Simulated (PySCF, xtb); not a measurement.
In(Cl)2(Me)(NH3) (CH₆Cl₂InN), SMILES N.[CH3][In]([Cl])[Cl] (of its parts, which are bonded in the computed structure), neutral, multiplicity 1.

xtb 6.7.1 with GFN2-xTB at its own geometry gives an orbital gap of 4.01 eV and a dipole moment of 5.88 D.

The structure is a stationary point at B3LYP-D3(BJ)/def2-SVP. The structure was generated by enumeration; whether it is a known compound was not checked. The def2 effective core potentials stand for the cores of In; spin–orbit coupling is left out.

### Question
What does CAM-B3LYP/def2-TZVP run with PySCF give? (An estimate is asked for; the answer gives what the named calculation found.)

### Answer
gap 9.23 eV (levels -9.21 and 0.01 eV), dipole 5.95 D.
